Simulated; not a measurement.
Born–Oppenheimer molecular dynamics of CH₄F₂GeO₂ (10 atoms, charge 0, multiplicity 1). It starts at the highest image of a converged band. Of that band: Neighbouring images differ by up to 2.5 eV, so the band resolves the path poorly. A vibrational analysis at the climbing image gives one clearly imaginary mode, 1404i cm⁻¹: a first-order saddle point.

Level of theory: RKS B3LYP-D4/def2-SVP.

```
ensemble                      : NVE (velocity Verlet)
time step                     : 0.5 fs
steps asked                   : 200
starting velocities drawn for : 300 K
seed                          : 11547
```

First frame:

```xyz
10
Properties=species:S:1:pos:R:3
O -0.868 0.572 1.884
C -0.576 -0.092 0.724
F -0.678 -1.455 0.909
O 0.735 0.188 0.403
Ge 1.367 0.198 -1.528
F -0.131 -0.263 -2.331
H -1.799 0.418 2.098
H -1.274 0.148 -0.103
H 2.246 -1.080 -1.690
H 1.061 1.315 -0.364
```

Problem. What does the run give?

Solution. All steps were run.

```
steps done                                               : 200
time covered                                             : 100 fs
mean temperature over the second half                    : 1039 K
spread of the potential energy over the second half      : 21.4 meV per atom
mean potential energy of the second half above the start : -76.5 meV per atom
```

The conserved energy stayed within 0.79 meV per atom of its start (net change 0.78 meV per atom), so the integration is sound. The system heated up, since it started high on the potential surface and ran downhill. A run of 0.1 ps of so small a system gives no equilibrium averages. The orbitals stay closed-shell, which can raise the energy where a bond breaks towards radicals; this wasn't checked here.

Problem. What happens to the structure?

Solution. The step under study would form O4–H10 and break Ge5–H10. These pairs go: O4–H10 1.40 → 0.87 Å, Ge5–H10 1.64 → 4.07 Å. In the last frame they stand as after the step (other bonds may differ from the relaxed reactants and products). Also parted: O4–Ge5 2.03 → 3.27 Å. It ends as CH3FO2 + FGeH. Pairs count as bonded within 1.25 times the sum of covalent radii (0.12 Å more for H–H). Another seed would give other details.

Problem. How do temperature and energy run in time?

Solution. 
```json
{"time (fs)": "0.0", "T (K)": "300", "potential energy less start (eV)": "0.000", "conserved less start (meV/atom)": "0.00"}
{"time (fs)": "3.0", "T (K)": "180", "potential energy less start (eV)": "0.125", "conserved less start (meV/atom)": "0.15"}
{"time (fs)": "6.0", "T (K)": "220", "potential energy less start (eV)": "0.084", "conserved less start (meV/atom)": "0.11"}
{"time (fs)": "9.0", "T (K)": "380", "potential energy less start (eV)": "-0.081", "conserved less start (meV/atom)": "0.17"}
{"time (fs)": "12.0", "T (K)": "840", "potential energy less start (eV)": "-0.561", "conserved less start (meV/atom)": "-0.27"}
{"time (fs)": "15.0", "T (K)": "1083", "potential energy less start (eV)": "-0.813", "conserved less start (meV/atom)": "-0.27"}
{"time (fs)": "18.0", "T (K)": "962", "potential energy less start (eV)": "-0.683", "conserved less start (meV/atom)": "0.15"}
{"time (fs)": "21.0", "T (K)": "1323", "potential energy less start (eV)": "-1.060", "conserved less start (meV/atom)": "-0.22"}
{"time (fs)": "24.0", "T (K)": "1340", "potential energy less start (eV)": "-1.071", "conserved less start (meV/atom)": "0.42"}
{"time (fs)": "27.0", "T (K)": "1229", "potential energy less start (eV)": "-0.960", "conserved less start (meV/atom)": "0.03"}
{"time (fs)": "30.0", "T (K)": "1110", "potential energy less start (eV)": "-0.837", "conserved less start (meV/atom)": "0.03"}
{"time (fs)": "33.0", "T (K)": "1099", "potential energy less start (eV)": "-0.819", "conserved less start (meV/atom)": "0.64"}
{"time (fs)": "36.0", "T (K)": "1223", "potential energy less start (eV)": "-0.955", "conserved less start (meV/atom)": "-0.07"}
{"time (fs)": "39.0", "T (K)": "1130", "potential energy less start (eV)": "-0.857", "conserved less start (meV/atom)": "0.07"}
{"time (fs)": "42.0", "T (K)": "1250", "potential energy less start (eV)": "-0.981", "conserved less start (meV/atom)": "0.14"}
{"time (fs)": "45.0", "T (K)": "1423", "potential energy less start (eV)": "-1.165", "conserved less start (meV/atom)": "-0.32"}
{"time (fs)": "48.0", "T (K)": "1164", "potential energy less start (eV)": "-0.892", "conserved less start (meV/atom)": "0.18"}
{"time (fs)": "51.0", "T (K)": "1449", "potential energy less start (eV)": "-1.193", "conserved less start (meV/atom)": "-0.53"}
{"time (fs)": "54.0", "T (K)": "1137", "potential energy less start (eV)": "-0.869", "conserved less start (meV/atom)": "-0.34"}
{"time (fs)": "57.0", "T (K)": "690", "potential energy less start (eV)": "-0.401", "conserved less start (meV/atom)": "0.22"}
{"time (fs)": "60.0", "T (K)": "960", "potential energy less start (eV)": "-0.686", "conserved less start (meV/atom)": "-0.33"}
{"time (fs)": "63.0", "T (K)": "995", "potential energy less start (eV)": "-0.720", "conserved less start (meV/atom)": "-0.09"}
{"time (fs)": "66.0", "T (K)": "952", "potential energy less start (eV)": "-0.673", "conserved less start (meV/atom)": "0.14"}
{"time (fs)": "69.0", "T (K)": "1064", "potential energy less start (eV)": "-0.790", "conserved less start (meV/atom)": "-0.05"}
{"time (fs)": "72.0", "T (K)": "961", "potential energy less start (eV)": "-0.677", "conserved less start (meV/atom)": "0.68"}
{"time (fs)": "75.0", "T (K)": "1047", "potential energy less start (eV)": "-0.773", "conserved less start (meV/atom)": "-0.06"}
{"time (fs)": "78.0", "T (K)": "876", "potential energy less start (eV)": "-0.595", "conserved less start (meV/atom)": "0.14"}
{"time (fs)": "81.0", "T (K)": "1063", "potential energy less start (eV)": "-0.784", "conserved less start (meV/atom)": "0.43"}
{"time (fs)": "84.0", "T (K)": "1417", "potential energy less start (eV)": "-1.158", "conserved less start (meV/atom)": "-0.30"}
{"time (fs)": "87.0", "T (K)": "1088", "potential energy less start (eV)": "-0.814", "conserved less start (meV/atom)": "0.17"}
{"time (fs)": "90.0", "T (K)": "1110", "potential energy less start (eV)": "-0.839", "conserved less start (meV/atom)": "-0.07"}
{"time (fs)": "93.0", "T (K)": "1210", "potential energy less start (eV)": "-0.945", "conserved less start (meV/atom)": "-0.43"}
{"time (fs)": "96.0", "T (K)": "799", "potential energy less start (eV)": "-0.514", "conserved less start (meV/atom)": "0.17"}
{"time (fs)": "99.0", "T (K)": "756", "potential energy less start (eV)": "-0.476", "conserved less start (meV/atom)": "-0.37"}
```

Time of the run: 4.6 min on 2 threads of AMD EPYC 9R45 96-Core Processor (Zen 5), with other jobs on the host, peak memory 0.34 GiB.
